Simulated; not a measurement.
Species: Ra5+. Configuration: [Hg] 6p3. Calculated with a radial shooting solver on a logarithmic mesh with Libxc functionals: scalar-relativistic Kohn-Sham, r2SCAN, spin-polarised, spherical densities, finite nucleus; open shells are filled with parallel spins first (spin-orbit coupling, left out, can overturn this in heavy ions); meta-GGA in the generalised Kohn-Sham scheme; Fermi nuclear charge, rms radius 5.7211 fm.

Unscreened Slater integrals over Kohn-Sham orbitals (hartree). They are taken over the spin-up orbitals.

integral,value
"F0(6p,6p)",0.47785
"F2(6p,6p)",0.26519
"F0(6p,6s)",0.51088
"G1(6p,6s)",0.32997
"F0(6p,5d)",0.57426
"F2(6p,5d)",0.20225
"G1(6p,5d)",0.066524
"G3(6p,5d)",0.062517
"F0(6p,5p)",0.58947
"F2(6p,5p)",0.17169
"G0(6p,5p)",0.030969
"G2(6p,5p)",0.042772
"F0(6s,6s)",0.55661
"F0(6s,5d)",0.65107
"G2(6s,5d)",0.12054
"F0(6s,5p)",0.67250
"G1(6s,5p)",0.058933
"F0(5d,5d)",0.90817
"F2(5d,5d)",0.48122
"F4(5d,5d)",0.32628
"F0(5d,5p)",0.98425
"F2(5d,5p)",0.51195
"G1(5d,5p)",0.63518
"G3(5d,5p)",0.39947
"F0(5p,5p)",1.0884
"F2(5p,5p)",0.58861

Derived for the open shells (J is the average intra-shell exchange parameter used in DFT+U). 6p: J = F2/5 = 0.05304 hartree.

The calculation behind this took 0.39 s (wall time) on one thread (processor not recorded).
